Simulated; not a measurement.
The numbers below are computed, except where a source is named.
Db II, 104 electrons, occupied as [Rn] 5f14 7s2 6f2 (not the ground configuration). Level of theory: scalar-relativistic Kohn-Sham, LDA (Slater exchange, Perdew-Wang correlation), spin-polarised, spherical densities, finite nucleus; open shells are filled with parallel spins first (spin-orbit coupling, left out, can overturn this in heavy ions); Fermi nuclear charge, rms radius 5.96 fm (estimated from 0.836 A^(1/3) + 0.57 fm) (a radial shooting solver on a logarithmic mesh with Libxc functionals).

Unscreened Slater integrals over Kohn-Sham orbitals (cm^-1). They are taken over the spin-up orbitals.

| integral | value |
|---|---|
| F0(6f,6f) | 34281 |
| F2(6f,6f) | 17821 |
| F4(6f,6f) | 11572 |
| F6(6f,6f) | 8447.5 |
| F0(6f,7s) | 43121 |
| G3(6f,7s) | 8128.6 |
| F0(6f,5f) | 45020 |
| F2(6f,5f) | 3309.9 |
| F4(6f,5f) | 918.73 |
| F6(6f,5f) | 501.35 |
| G0(6f,5f) | 553.14 |
| G2(6f,5f) | 598.57 |
| G4(6f,5f) | 462.53 |
| G6(6f,5f) | 361.59 |
| F0(6f,6p) | 44615 |
| F2(6f,6p) | 6291.8 |
| G2(6f,6p) | 1052.1 |
| G4(6f,6p) | 769.61 |
| F0(7s,7s) | 74802 |
| F0(7s,5f) | 94634 |
| G3(7s,5f) | 5060.4 |
| F0(7s,6p) | 89979 |
| G1(7s,6p) | 10857 |
| F0(5f,5f) | 222970 |
| F2(5f,5f) | 111880 |
| F4(5f,5f) | 73689 |
| F6(5f,5f) | 54379 |
| F0(5f,6p) | 165040 |
| F2(5f,6p) | 68988 |
| G2(5f,6p) | 39041 |
| G4(5f,6p) | 29821 |
| F0(6p,6p) | 142460 |
| F2(6p,6p) | 78171 |

Derived for the open shells (J is the average intra-shell exchange parameter used in DFT+U). 6f: F4/F2 = 0.649, F6/F2 = 0.474, J = (286 F2 + 195 F4 + 250 F6)/6435 = 1471 cm^-1.

The run behind this took 0.27 s (wall time) on one thread (processor not recorded).
